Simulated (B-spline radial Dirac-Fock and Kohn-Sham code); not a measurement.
## Scattering functions of Am³⁺

System: americium as Am³⁺, [Rn] 5f4 7s2 (an excited configuration).

These are calculated numbers from a radial finite-basis atomic code; the model is Dirac-Fock densities. f₀ is the Fourier transform of the spherical electron density, S the Waller-Hartree incoherent function, and s = sin θ/λ.

```
s (Å⁻¹)      f₀       S
      0  92.000   0.000
   0.05  90.857   1.356
    0.1  87.836   4.330
   0.15  83.798   7.477
    0.2  79.451  10.442
   0.25  75.148  13.235
    0.3  71.019  15.883
   0.35  67.129  18.426
    0.4  63.524  20.843
   0.45  60.220  23.085
    0.5  57.205  25.152
    0.6  51.918  28.940
    0.7  47.397  32.479
    0.8  43.461  35.799
    0.9  40.006  38.882
      1  36.959  41.733
    1.1  34.250  44.343
    1.2  31.814  46.696
    1.4  27.568  50.681
    1.6  23.987  53.973
    1.8  21.018  56.874
      2  18.648  59.534
    2.5  14.866  65.407
      3  12.737  70.173
    3.5  11.012  73.787
      4   9.380  76.488
      5   6.800  80.293
      6   5.387  82.930
```

f₀ starts at the number of electrons, 92, and has fallen to half at s ≈ 0.74 Å⁻¹. The sum of ⟨r²⟩ over the electrons is 64.16 bohr².
